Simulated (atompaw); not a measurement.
Pt (Z = 78): PAW (atompaw) pseudisation with PBE, scalar-relativistic reference atom.

atompaw 4.2.0.5 was run on this input:

```
Pt 78
GGA-PBE scalarrelativistic loggrid 2001 logderivrange -9 5 351
6 6 5 4 0 0
6 0 1
6 1 0
5 2 9
0 0 0
c
c
c
c
v
v
c
c
c
v
v
c
c
v
c
2
2.15 1.90 1.95 2.05
n
n
y
0.95
n
custom polynom2 7 10 vanderbiltortho sinc
3 0.5 troulliermartins
1.60
1.50
1.90
2.15
2.15
2.15
PWSCFOUT
UPFDX 0.0125d0 UPFXMIN -7.d0 UPFZMESH 78.d0
END
```

Command:

```bash
atompaw < Pt.input > Pt.log
```

Resulting log (summary file):

```
Completed calculations for Pt (AE)

 Exchange-correlation type: GGA, Perdew-Burke-Ernzerhof

 Radial integration grid is logarithmic
 r0 =   8.7953405E-05 h =   6.8603656E-03   n =      2001 rmax =   8.0000000E+01

 Scalar relativistic calculation

 AEatom converged in  35 iterations
   nz     =  78.00
   delta  =       3.254769480969E-17

 All Electron Orbital energies:
  n  l      occupancy      energy
  1  0      2.0000000E+00 -5.7651798E+03
  2  0      2.0000000E+00 -1.0127710E+03
  3  0      2.0000000E+00 -2.3789278E+02
  4  0      2.0000000E+00 -5.1120194E+01
  5  0      2.0000000E+00 -7.4835874E+00
  6  0      1.0000000E+00 -4.1595531E-01
  2  1      6.0000000E+00 -8.7757775E+02
  3  1      6.0000000E+00 -1.9853048E+02
  4  1      6.0000000E+00 -3.8214525E+01
  5  1      6.0000000E+00 -4.1173083E+00
  6  1      0.0000000E+00 -6.1742554E-02
  3  2      1.0000000E+01 -1.5588822E+02
  4  2      1.0000000E+01 -2.2551843E+01
  5  2      9.0000000E+00 -4.5137763E-01
  4  3      1.4000000E+01 -5.1505837E+00

 Total energy
   Total                    :   -36827.03220395936660

 ---
 Completed calculations for Pt (SC)

 Exchange-correlation type: GGA, Perdew-Burke-Ernzerhof

 Radial integration grid is logarithmic
 r0 =   8.7953405E-05 h =   6.8603656E-03   n =      2001 rmax =   8.0000000E+01

 Scalar relativistic calculation

 SCatom converged in   1 iterations
   nz     =  78.00
   delta  =       5.749358679181E-17

 Valence Electron Orbital energies:
  n  l      occupancy      energy
   5  0      2.0000000E+00 -7.4835874E+00
   6  0      1.0000000E+00 -4.1595531E-01
   5  1      6.0000000E+00 -4.1173083E+00
   6  1      0.0000000E+00 -6.1742554E-02
   5  2      9.0000000E+00 -4.5137763E-01

 Total energy
   Total                    :   -36827.03220395494282
   Valence                  :     -916.34752729408820

 PAW parameters:
       lmax =            2
         rc =    2.1523800368056958
        irc =         1474
   rc_shape =    1.9023353687724733
    rc_vloc =    1.9552635383324175
    rc_core =    2.0514557325972071
   Vloc: Norm-conserving Troullier-Martins with l= 3;e=   5.0000E-01
   Projector type: improved polynomial pseudization + Vanderbilt ortho.
   Sinc^2 compensation charge shape zeroed at   1.9023E+00

 Number of basis functions     6
 No.   n  nodes  l      Energy         Cp coeff         Occ
  1    5    4    0   -0.7483587E+01 -0.3495120E+01  0.2000000E+01
  2    6    5    0   -0.4159553E+00 -0.1730979E+02  0.1000000E+01
  3    5    3    1   -0.4117308E+01  0.1023231E+01  0.6000000E+01
  4    6    4    1   -0.6174255E-01 -0.1592075E+01  0.0000000E+00
  5    5    2    2   -0.4513776E+00 -0.4772534E+01  0.9000000E+01
  6  999    3    2    0.9500000E+00 -0.4268355E+00  0.0000000E+00

 Eigenvalues of overlap operator (in the basis of projectors):
    1        3.89812956E-01
    2        8.08273043E-01
    3        1.30382383E+00
    4        3.35894233E+01
    5        9.83584070E+01
    6        2.00779233E+03

 Orbital leakage outside PAW augmentation regions
   orb  is_core?  %out_of_sphere
   1 0    T           0.00
   2 0    T           0.00
   3 0    T          -0.00
   4 0    T           0.00
   5 0    F           0.22
   6 0    F          75.36
   2 1    T          -0.00
   3 1    T           0.00
   4 1    T           0.00
   5 1    F           1.40
   6 1    F          95.76
   3 2    T           0.00
   4 2    T           0.00
   5 2    F          22.15
   4 3    T           0.01

 Summary of PAW energies
   Total valence energy     :   -916.34756696192142
   Smooth energy            :     33.49077252177604
   One center               :   -949.83833948369750
   Smooth kinetic           :     44.49855927491642
   Vloc energy              :    -15.12461908414520
   Smooth exch-corr         :    -15.21040917259500
   One-center xc            :   -693.14245721293810
```

The run took about 14 s on one core of a shared server CPU.
